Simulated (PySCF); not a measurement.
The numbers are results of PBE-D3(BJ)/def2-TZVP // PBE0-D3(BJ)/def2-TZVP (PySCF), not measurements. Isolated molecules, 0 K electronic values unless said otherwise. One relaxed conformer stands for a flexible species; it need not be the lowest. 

Reference species (SMILES): `CCC(=C)C` (C–C–C–C torsion 117°) (neutral, multiplicity 1).

- HOMO–LUMO gap: 5.43 eV

Changed species: `C[C@@H]1C[C@@H]1C`.

Problem. Predict the effect on the HOMO–LUMO gap.

Solution. the HOMO–LUMO gap increases by 1.48 eV, to 6.91 eV.
